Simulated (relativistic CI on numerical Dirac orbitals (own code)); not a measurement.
# Calculated levels, Es³²⁺

Calculated at this level of theory: Dirac-Coulomb-Breit CI, separate exchange-only KLI orbitals for each configuration, a model potential for QED, unscaled Slater integrals (own radial code, finite nucleus).

Configuration list (outside the closed core [Kr] 4d10): 4f¹⁴5s²5p⁵, 4f¹⁴5s5p⁶, 4f¹⁴5s²5p⁴5d, 4f¹⁴5s5p⁵5d, 4f¹⁴5s²5p⁴5f, 4f¹⁴5s²5p⁴5g, 4f¹⁴5s5p⁵5f, 4f¹³5s²5p⁶, 4f¹⁴5p⁶5d, 4f¹⁴5s²5p⁴6s, 4f¹⁴5s5p⁴5d², 4f¹⁴5s²5p³5d5f, 4f¹⁴5s5p⁵5g, 4f¹⁴5s²5p⁴6p, 4f¹⁴5p⁶5f, 4f¹⁴5p⁶6s, 4f¹³5s²5p⁵5d, 4f¹⁴5s5p⁴5d6s, 4f¹⁴5s5p⁵6s, 4f¹⁴5s²5p⁴6d, 4f¹⁴5s²5p³5f6s, 4f¹⁴5p⁶5g, 4f¹⁴5s5p⁵6p, 4f¹⁴5s5p⁴5d5g, 4f¹⁴5s²5p³5d², 4f¹⁴5s²5p²5d³, 4f¹⁴5s5p³5d³, 4f¹⁴5s²5p²5d²5f, 4f¹⁴5s²5p²5d²5g, 4f¹⁴5s5p³5d²5f, 4f¹⁴5s²5p³6s², 4f¹⁴5s²5p²5d6s², 4f¹⁴5s5p³5d6s², 4f¹⁴5s²5p²5f6s², 4f¹⁴5s²5p²5g6s², 4f¹⁴5s5p³5f6s². Double excitations out of closed p, d and f shells are left out; levels of such configurations are missing from the list, as are those of other unlisted configurations, and high levels can miss mixing partners. These lack a partner that the ground configuration has and come out too high: 4f¹⁴5s²5p⁴6s, 4f¹⁴5s5p⁵5g, 4f¹⁴5s²5p⁴6p, 4f¹³5s²5p⁵5d, 4f¹⁴5s5p⁵6s.

The lowest level is 4f¹⁴5s²5p⁵ ²P°3/2, with 99 % of that term; Hund's rules for 4f¹⁴5s²5p⁵ give ²P° with J = 3/2, in agreement.

```
No.    Configuration  Term     J   E (eV)   %  Landé g  Lifetime (s)
  1       4f¹⁴5s²5p⁵   ²P°   3/2    0.000  99    1.331              
  2       4f¹⁴5s²5p⁵   ²P°   1/2  110.551  99    0.661      6.80e-08
  3        5p⁴(3P)5d    ⁴D   3/2  120.421  35    1.181      2.49e-10
  4        5p⁴(3P)5d    ⁴D   5/2  122.406  39    1.196      2.60e-10
  5        5p⁴(3P)5d    ⁴P   1/2  122.628  48    1.664      2.93e-11
  6        5p⁴(3P)5d    ²F   7/2  123.970  34    1.118      8.85e-03
  7        5p⁴(1S)5d    ²D   3/2  129.969  64    0.848      4.91e-10
  8        5p⁴(1D)5d    ²F   7/2  140.446  48    1.250      2.32e-05
  9        5p⁴(3P)5d    ⁴F   9/2  141.185  68    1.260      3.28e-05
 10        5p⁴(3P)5d    ²P   1/2  143.495  55    1.254      8.73e-12
 11        5p⁴(1S)5d    ²D   5/2  150.500  54    1.213      4.16e-09
 12        5p⁴(3P)5d    ²P   3/2  154.451  39    1.197      1.60e-12
 13        5p⁴(3P)5d    ²D   5/2  157.131  54    1.170      1.09e-12
 14        4f¹⁴5s5p⁶    ²S   1/2  197.976  86    2.005      9.41e-13
 15        5p⁴(3P)5d    ⁴D   1/2  227.350  80    0.187      5.06e-11
 16        5p⁴(3P)5d    ⁴D   3/2  230.851  33    0.953      1.91e-10
 17        5p⁴(3P)5d    ⁴F   5/2  233.541  48    0.990      1.58e-11
 18        5p⁴(1D)5d    ²G   7/2  234.373  59    1.008      1.21e-07
 19        5p⁴(3P)5d    ²D   5/2  245.418  50    1.143      3.62e-13
 20        5p⁴(1D)5d    ²S   1/2  245.558  36    1.798      2.76e-13
 21        5p⁴(1D)5d    ²P   3/2  245.571  46    1.254      3.98e-13
 22  5p³(2P°)5d²(3F)   ⁴F°   3/2  246.547  29    0.880      3.71e-11
 23  5p³(2P°)5d²(3F)   ⁴D°   1/2  248.734  47    0.193      1.51e-11
 24  5p³(2P°)5d²(3F)   ⁴F°   5/2  248.751  25    0.991      2.97e-11
 25        5p⁴(3P)5d    ⁴D   7/2  249.006  44    1.304      7.43e-08
 26  5p³(2P°)5d²(3F)   ²G°   7/2  249.726  23    1.063      8.98e-11
 27        5p⁴(3P)5d    ²P   3/2  251.891  49    1.273      3.00e-11
 28        5p⁴(3P)5d    ²F   5/2  253.209  47    1.133      2.61e-08
 29        5p⁴(1D)5d    ²G   9/2  253.300  68    1.179      1.19e-07
 30  5p³(2P°)5d²(1S)   ²P°   3/2  255.408  19    1.425      3.84e-11
 31        5p⁴(1D)5d    ²D   5/2  255.469  52    1.255      8.80e-11
 32        5p⁴(1D)5d    ²F   7/2  258.205  74    1.149      1.06e-07
 33  5p³(2P°)5d²(3F)   ⁴G°   9/2  266.416  32    1.189      5.55e-11
 34    4f¹⁴5s²5p³5d²   ²F°   7/2  267.316  23    1.203      2.16e-11
 35        5p⁴(3P)5d    ²D   3/2  269.321  67    0.858      8.98e-13
 36  5p³(2P°)5d²(3P)   ⁴D°   5/2  269.987  26    1.449      5.77e-11
 37  5p³(2D°)5d²(3P)   ⁴P°   1/2  270.259  46    1.766      5.72e-12
 38  5p³(2P°)5d²(3F)   ⁴D°   3/2  270.386  32    1.180      5.06e-12
 39  5p³(2P°)5d²(3F)   ²F°   5/2  270.829  26    1.067      5.09e-12
 40  5p³(2P°)5d²(3F)   ⁴G°  11/2  271.241  36    1.174      2.29e-09
 41    4f¹⁴5s²5p³5d²   ²F°   7/2  272.328  30    1.139      8.07e-12
 42        5p⁴(3P)5d    ²P   1/2  272.792  68    1.077      6.52e-13
 43  5p³(2P°)5d²(1G)   ²G°   9/2  277.232  33    1.071      3.51e-12
 44  5p³(2P°)5d²(3F)   ²G°   7/2  277.424  19    1.121      1.91e-12
 45  5p³(2P°)5d²(3P)   ²D°   5/2  278.157  24    1.137      1.82e-12
```

Energies count from the lowest computed level; ° marks odd parity; lifetimes are radiative, by E1, M1, E2, M2, E3 decay to levels of this space only. Percentages are summed over parent terms; the parents shown are those of the largest component, closed shells are left out there.

The mean weight of the leading LS term, summed over parents, in these 45 levels is 47 %, and that of the leading jj configuration (from the same eigenvectors) 95 %, so jj coupling describes them better and the LS labels are nominal.

At this charge energies of transitions that change n are usually good to better than 1 %, and those within a shell (Δn = 0) to a few per cent.

LS names give the leading component of a level, which can be under half, so a name can repeat, a term be missing and a line seem to break the LS rules.

The calculation behind this took 13 s of wall time on one thread of Intel Xeon 6975P-C (Granite Rapids). The host was shared, so the time is rough.
